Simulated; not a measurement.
All-electron atom: Th69+ in [Ar] 3d3. All-electron calculation, Dirac Kohn-Sham, BLYP, spin-unpolarised, spherical densities, point nucleus; open shells fill j = l - 1/2 first. Program: a radial shooting solver on a logarithmic mesh with Libxc functionals.

Normalised radial functions P(r) = r R(r) (large component), r in bohr:

r,2s1/2,2p1/2
0.0007654,0.9175,0.1371
0.0009499,1.0583,0.1664
0.001179,1.2145,0.2030
0.001463,1.3850,0.2491
0.001816,1.5668,0.3076
0.002254,1.7544,0.3820
0.002797,1.9390,0.4774
0.003472,2.1067,0.5997
0.004309,2.2379,0.7563
0.005348,2.3062,0.9560
0.006637,2.2775,1.2080
0.008237,2.1121,1.5209
0.01022,1.7680,1.9002
0.01269,1.2098,2.3440
0.01575,0.4211,2.8374
0.01954,-0.5766,3.3457
0.02426,-1.7051,3.8094
0.0301,-2.8191,4.1443
0.03736,-3.7166,4.2533
0.04637,-4.1859,4.0552
0.05709,-4.1013,3.5503
0.07085,-3.4706,2.7638
0.08794,-2.4867,1.8673
0.1091,-1.4672,1.0587
0.1355,-0.6861,0.4830
0.1681,-0.2420,0.1684
0.2086,-0.0605,0.0421
0.259,-0.0099,0.0070
0.3214,-0.0010,0.0007
0.3989,0.0000,0.0000
0.495,0.0000,0.0000

2s1/2: eigenvalue -25644 eV, 1 radial node at r = 0.0173 bohr, <r> = 0.0581 bohr, 90 % of the charge inside 0.0916 bohr. 2p1/2: eigenvalue -24944 eV, 0 radial nodes, <r> = 0.0472 bohr, 90 % of the charge inside 0.0795 bohr.

The run behind this needed 0.04 s on one thread (processor not recorded).
